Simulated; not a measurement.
Values are calculated unless marked as measured or tabulated.
The radium ion Ra3+, configuration [Hg] 6p4 5f1 (not the ground configuration).

Code: a radial shooting solver on a logarithmic mesh with Libxc functionals. Model: Dirac Kohn-Sham, PBEsol, spin-unpolarised, spherical densities, finite nucleus; open shells are shared between the two j in proportion to 2j + 1; Fermi nuclear charge, rms radius 5.7211 fm.

Energy parts (Ry):
total: -50059.5528
kinetic: 59891.3588
electron-nucleus: -127830.2975
Hartree: 18748.2570
exchange-correlation: -868.8712

Orbitals (lengths in bohr, moments of r in powers of bohr; r(90%) holds 90 % of the orbital's charge):
| orbital | occ. | eigenvalue (Ry) | r(90%) |
|---|---|---|---|
| 1s1/2 | 2 | -7635.843 | 0.0269 |
| 2s1/2 | 2 | -1403.467 | 0.0954 |
| 2p1/2 | 2 | -1352.548 | 0.0829 |
| 2p3/2 | 4 | -1126.656 | 0.0957 |
| 3s1/2 | 2 | -349.3792 | 0.232 |
| 3p1/2 | 2 | -326.0132 | 0.224 |
| 3p3/2 | 4 | -274.5995 | 0.248 |
| 3d3/2 | 4 | -236.5593 | 0.223 |
| 3d5/2 | 6 | -225.8918 | 0.229 |
| 4s1/2 | 2 | -86.98648 | 0.493 |
| 4p1/2 | 2 | -76.56623 | 0.498 |
| 4p3/2 | 4 | -63.47040 | 0.548 |
| 4d3/2 | 4 | -46.58314 | 0.561 |
| 4d5/2 | 6 | -44.14954 | 0.577 |
| 4f5/2 | 6 | -22.03542 | 0.602 |
| 4f7/2 | 8 | -21.43026 | 0.610 |
| 5s1/2 | 2 | -19.45929 | 1.04 |
| 5p1/2 | 2 | -15.57403 | 1.10 |
| 5p3/2 | 4 | -12.69351 | 1.21 |
| 5d3/2 | 4 | -7.04098 | 1.43 |
| 5d5/2 | 6 | -6.63203 | 1.48 |
| 6s1/2 | 2 | -4.25870 | 2.35 |
| 6p1/2 | 1.33333 | -3.19831 | 2.65 |
| 6p3/2 | 2.66667 | -2.74178 | 2.95 |
| 5f5/2 | 0.428571 | -1.35648 | 3.10 |
| 5f7/2 | 0.571429 | -1.32905 | 3.17 |

The highest occupied level is 5f7/2 at -18.083 eV. The density falls to 0.001 e/bohr^3 at r = 3.80 bohr.

Timing: the calculation behind this took 0.22 s (wall time) on one thread (processor not recorded).
